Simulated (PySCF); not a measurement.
Positional isomers: thieno[3,2-b]thiophene methoxy+silyl. Isolated molecules, 0 K electronic values unless said otherwise. One relaxed conformer stands for each flexible species; it need not be the lowest. Strings in code marks are SMILES.

All values below come from M06-2X/def2-TZVP // PBE0-D3(BJ)/def2-SVP in PySCF 2.14.0. Delta-SCF ions had no search for a lower state. Excitations are Tamm–Dancoff values on a coarser integration grid. The basis has no diffuse functions, so Rydberg states are missing or too high.

```csv
species,vertical ionisation energy (Delta-SCF) (eV),LUMO (eV),S1–T1 gap (TDA) (eV)
`c12sc(cc1sc(OC)c2)[SiH3]` (C–O–C–S torsion 0°),(withheld),-0.10,1.50
`s1c2c(scc2OC)c(c1)[SiH3]` (C–O–C–C torsion 0°),7.92,(withheld),1.39
`COc1csc2cc([SiH3])sc12` (C–O–C–C torsion 0°),7.90,-0.33,1.38
`COc1sc2ccsc2c1[SiH3]` (C–O–C–S torsion 1°),7.58,–,1.59
```

### Question
Some entries are withheld; supply them.

### Answer

- `c12sc(cc1sc(OC)c2)[SiH3]` (C–O–C–S torsion 0°), vertical ionisation energy (Delta-SCF) (eV): 7.60
- `s1c2c(scc2OC)c(c1)[SiH3]` (C–O–C–C torsion 0°), LUMO (eV): -0.12
